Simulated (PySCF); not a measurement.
C5H6O2, SMILES C(C1=COC1)C=O. Atoms are numbered in the order given.

```xyz
13

O      2.6938     0.6447    -0.7778
C      1.9267    -0.1212    -0.2637
C      0.9525     0.2433     0.8372
C     -0.4419    -0.0297     0.4187
C     -1.4201    -0.9211     0.6621
O     -2.3622    -0.4505    -0.2129
C     -1.3971     0.5695    -0.5842
H      1.8576    -1.1915    -0.5950
H      1.1920    -0.3758     1.7191
H      1.1152     1.3006     1.1005
H     -1.6176    -1.7906     1.2941
H     -1.7892     1.5749    -0.3650
H     -1.1309     0.4841    -1.6495
```

Geometry: PBE0-D3(BJ)/def2-SVP. This is a generated structure with no PubChem entry under its InChIKey; it may be hypothetical. The values are those of a single conformer.

Vertical ionisation energy (IE) and electron affinity (EA) in eV. Rows of orbital energies are one-electron estimates. Where ΔSCF, EOM or ADC give a negative EA the extra electron is unbound and the value depends on the basis.

```csv
level,IE,EA
"−ε(HOMO), −ε(LUMO), PBE0/def2-TZVP (PySCF)",6.65,0.96
"−ε(HOMO), −ε(LUMO), PBE/def2-TZVP (PySCF)",5.40,2.08
```
